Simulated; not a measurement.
Co octafluoroporphyrin (C20H4CoF8N4) was relaxed with PBE-D4 (def2-SVP) in these states: neutral doublet, neutral quartet. The geometries follow in no particular order.

Single mean-field runs in def2-SVP are fitted with def2-universal-jkfit.

A:

```xyz
37

F    -0.822   -5.012    2.104
C    -0.993   -3.702    1.947
C    -1.858   -2.863    2.614
F    -2.728   -3.163    3.574
C    -1.656   -1.537    2.073
C    -2.353   -0.401    2.495
C    -2.166    0.885    1.981
N    -1.278    1.242    0.989
C    -1.421    2.599    0.793
C    -0.710    3.377   -0.126
C     0.266    2.887   -0.998
N     0.685    1.576   -1.095
C     1.655    1.537   -2.074
C     2.350    0.401   -2.497
C     2.165   -0.885   -1.983
N     1.278   -1.242   -0.988
C     1.422   -2.599   -0.791
C     0.713   -3.376    0.129
C    -0.265   -2.886    1.000
N    -0.684   -1.576    1.095
C     2.431   -3.118   -1.688
F     2.805   -4.393   -1.747
C     2.892   -2.053   -2.429
F     3.823   -2.046   -3.380
C     1.857    2.863   -2.615
F     2.726    3.162   -3.577
C     0.994    3.702   -1.946
F     0.824    5.012   -2.102
C    -2.430    3.118    1.689
F    -2.803    4.394    1.749
C    -2.893    2.053    2.428
F    -3.825    2.045    3.377
H    -3.102   -0.529    3.289
H    -0.936    4.452   -0.166
H     3.098    0.528   -3.293
H     0.939   -4.451    0.170
Co    0.000    0.000    0.000
```

B:

```csv
atom,x (Å),y (Å),z (Å)
F1,4.826,-2.118,1.376
C2,3.890,-1.630,0.565
C3,3.923,-1.448,-0.790
F4,4.899,-1.711,-1.655
C5,2.644,-0.886,-1.163
C6,2.316,-0.570,-2.472
C7,1.086,-0.035,-2.820
N8,0.044,0.254,-1.956
C9,-0.960,0.763,-2.762
C10,-2.207,1.199,-2.344
C11,-2.595,1.170,-1.014
N12,-1.835,0.721,0.052
C13,-2.643,0.891,1.164
C14,-2.313,0.579,2.473
C15,-1.084,0.040,2.820
N16,-0.045,-0.257,1.955
C17,0.957,-0.769,2.761
C18,2.203,-1.210,2.343
C19,2.592,-1.178,1.013
N20,1.834,-0.724,-0.053
C21,0.541,-0.794,4.145
F22,1.305,-1.237,5.142
C23,-0.730,-0.290,4.182
F24,-1.538,-0.110,5.224
C25,-3.921,1.452,0.790
F26,-4.895,1.721,1.657
C27,-3.892,1.626,-0.566
F28,-4.829,2.111,-1.377
C29,-0.542,0.792,-4.146
F30,-1.306,1.233,-5.142
C31,0.732,0.295,-4.182
F32,1.543,0.121,-5.223
H33,3.057,-0.750,-3.262
H34,-2.911,1.583,-3.093
H35,-3.051,0.765,3.264
H36,2.907,-1.595,3.091
Co37,-0.001,-0.002,0.000
```

Task: Judge from the bond lengths which geometry belongs to which state (an estimate).

Result: A is the neutral quartet (N8–Co37 2.038 Å, N12–Co37 2.038 Å, N20–Co37 2.038 Å); B is the neutral doublet (N8–Co37 1.973 Å, N12–Co37 1.973 Å, N20–Co37 1.973 Å).

Time and hardware: of two timed runs behind this (PBE-D4/def2-SVP relaxation; inputs of 37 atoms), the shorter took 25 s of wall time and the longer 34 s, on one NVIDIA H100 GPU, with 2 threads of AMD EPYC 7R13. Launch command: `dft run in.yaml --threads 2 --pin off --events-out ev --progress --plain --max-ram 22528MiB --backend cuda --devices 0, --max-vram 18GiB`. The hosts and some GPUs were shared, so the times are rough. The program was a development build.
